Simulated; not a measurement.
Ionisation ladder of terbium, from Tb I to Tb XI. Each ion is in the ground configuration listed by NIST, and IE = E(next ion) - E(this ion). All-electron calculation, scalar-relativistic Kohn-Sham, BLYP, spin-polarised, spherical densities, finite nucleus; open shells are filled with parallel spins first (spin-orbit coupling, left out, can overturn this in heavy ions); Fermi nuclear charge, rms radius 5.06 fm. Program: a radial shooting solver on a logarithmic mesh with Libxc functionals.

| species | configuration | E (hartree) | IE, Delta-SCF (eV) | -e(HOMO) (eV) | HOMO | <r> HOMO (bohr) | IE, NIST (eV) | kind | error (eV) |
|---|---|---|---|---|---|---|---|---|---|
| Tb I | [Xe] 4f9 6s2 | -11709.0103 | 5.892 | 0.703 | 4f down | 0.977 | 5.864 | exp. | +0.028 |
| Tb II | [Xe] 4f9 6s1 | -11708.7937 | 11.853 | 6.988 | 4f down | 0.946 | 11.51 | semi-emp. | +0.340 |
| Tb III | [Xe] 4f9 | -11708.3582 | 22.647 | 14.544 | 4f down | 0.932 | 21.82 | semi-emp. | +0.827 |
| Tb IV | [Xe] 4f8 | -11707.5259 | 40.690 | 31.189 | 4f down | 0.852 | 39.33 | semi-emp. | +1.360 |
| Tb V | [Xe] 4f7 | -11706.0306 | 73.774 | 56.283 | 4f up | 0.773 | - |  | - |
| Tb VI | [Kr] 4d10 4f7 5s2 5p5 | -11703.3194 | 101.24 | 73.024 | 4f up | 0.763 | 90 | theory | +11.2 |
| Tb VII | [Kr] 4d10 4f8 5s2 5p3 | -11699.5990 | 89.863 | 78.640 | 4f down | 0.787 | 108 | theory | -18.137 |
| Tb VIII | [Kr] 4d10 4f7 5s2 5p3 | -11696.2965 | 124.27 | 108.60 | 4f up | 0.745 | 125 | theory | -0.7 |
| Tb IX | [Kr] 4d10 4f7 5s2 5p2 | -11691.7298 | 140.22 | 127.22 | 4f up | 0.734 | 143 | theory | -2.8 |
| Tb X | [Kr] 4d10 4f6 5s2 5p2 | -11686.5766 | 160.18 | 151.79 | 5p up | 1.29 | 168 | theory | -7.8 |
| Tb XI | [Kr] 4d10 4f6 5s2 5p1 | -11680.6902 | 177.24 | 168.76 | 5p up | 1.27 | 186 | theory | -8.8 |

Reference values: NIST Atomic Spectra Database (exp. = measured, semi-emp. = semi-empirical, theory = theoretical value adopted there). Errors are taken from the NIST values before rounding. The ionisation energy per charge of the ion left behind rises most, in proportion, at Tb V ([Xe] 4f7), from 10.173 to 14.755 eV. Against the entries that are not theoretical the mean signed error is +2.7 % and the largest +3.8 %. Open shells are spherical and high-spin; term and fine-structure splittings are not resolved. Spin-orbit splitting is averaged out at the scalar-relativistic level. Where the value falls from one ion to the next, the NIST configurations are not the lowest of this model. No tabulated value is given for the 4+ ions of Nd, Pm and Eu to Yb, where it belongs to another shell than the one emptied here.

Timing: 12 timed runs behind this took 0.3 to 5.8 s of wall time each (median 0.33 s), on one thread (processor not recorded).
